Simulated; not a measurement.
`C[CH2][Al]([OH])[O]C`. The species carries charge 0 and has multiplicity 1. Geometry: relaxed with PBE0-D4/def2-TZVP. It is one conformer, not always the lowest.

```xyz
15

C    -0.277   -1.724   -0.886
C    -0.626   -0.352   -1.462
Al   -0.235    1.204   -0.355
O    -0.610    2.735   -0.979
O     0.449    1.155    1.185
C     0.922    0.242    2.124
H    -0.533   -2.533   -1.575
H    -0.808   -1.919    0.049
H     0.791   -1.814   -0.669
H    -0.113   -0.201   -2.420
H    -1.693   -0.307   -1.715
H    -0.444    3.538   -0.488
H     1.973    0.446    2.356
H     0.354    0.327    3.057
H     0.850   -0.797    1.779
```

Task: What is the dipole moment at r2SCAN/def2-TZVPP? (Estimate.)

Result: the program gave: 1.19 D, with components (0.41, -0.76, 0.82) D in this frame, pointing from negative to positive charge.

Task: And with PBE, B3LYP, ωB97M-V? (Best estimate.)

Result: Computed: PBE 1.15 D, B3LYP 1.25 D, ωB97M-V 1.25 D.

Task: Give the Mulliken charges with r2SCAN, B3LYP, PBE in def2-TZVPP. (Estimate.)

Result: The calculation gave: 
```csv
atom,r2SCAN,B3LYP,PBE
C1,-0.14,-0.26,-0.26
C2,-0.26,-0.29,-0.28
Al3,0.66,0.63,0.51
O4,-0.44,-0.42,-0.38
O5,-0.39,-0.38,-0.30
C6,0.02,-0.10,-0.13
H7,0.04,0.08,0.08
H8,0.04,0.08,0.08
H9,0.04,0.08,0.08
H10,0.05,0.08,0.08
H11,0.05,0.08,0.08
H12,0.19,0.17,0.18
H13,0.05,0.09,0.09
H14,0.05,0.09,0.09
H15,0.03,0.08,0.07
```

B3LYP here is the variant with VWN-RPA as its local correlation; programs differ in this.

Wall-clock times of runs on this molecule (15 atoms): PBE0-D4/def2-TZVPP single point, 4.1 s; B97M-V/def2-TZVPP single point, 8 s; wB97M-V/def2-TZVPP single point, 13 s; PBE0-D4/def2-TZVP relaxation, 36 s; PBE0-D4/def2-TZVP vibrational analysis, 2.3 min. They ran on one NVIDIA H100 GPU, with 2 threads of AMD EPYC 7R13. The hosts and some GPUs were shared, so the times are rough. The program was a development build.
